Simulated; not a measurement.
System: C5H8, charge 0, multiplicity 1. SMILES: C=C/C=C\C
Coordinates optimised at B3LYP-D3(BJ)/def2-TZVP:
```
C
C 1 1.3390
H 2 1.0858 1 117.29
H 1 1.0862 2 117.83 3 0.00
C 1 1.4510 4 115.37 2 180.00
C 5 1.3352 1 123.78 4 0.00
H 6 1.0816 5 121.69 1 -180.00
H 6 1.0840 7 116.95 5 -180.00
H 5 1.0844 6 118.57 7 0.00
C 2 1.4949 3 115.19 1 180.00
H 10 1.0884 2 113.08 3 180.00
H 10 1.0941 11 107.94 9 122.64
H 10 1.0941 11 107.94 12 114.72
```
Charge 0, spin multiplicity 1.

Computed values are from the program. Cores are frozen in the correlated levels unless marked. Open shells are spin-unrestricted. No spin-orbit coupling. No relativistic terms. CBS marks a two-point X^-3 extrapolation of the correlation energy; Hartree-Fock from the larger set. [CCSD(T)-MP2]/basis is that difference in the basis named.

The atomisation energy De is 5465.0 kJ/mol at RI-MP2/CBS(cc-pVTZ,cc-pVQZ)+[CCSD(T)-MP2]/cc-pVTZ, the total energy is -195.0379 Eh at RI-MP2/CBS(cc-pVTZ,cc-pVQZ)+[CCSD(T)-MP2]/cc-pVTZ and the dipole moment is 0.48 D at CCSD(T)/aug-cc-pVDZ. The T1 diagnostic is 0.011 at CCSD/cc-pVTZ. The measured enthalpy of formation, 298 K is 81.4 kJ/mol (CRC Handbook, as tabulated in the package chemicals; older table, unchecked) and the measured dipole moment is 0.50 D (NIST CCCBDB, as tabulated in the package chemicals; older table, unchecked).

The Hartree-Fock reference is unstable (checked in the largest basis), which strains HF and MP2.
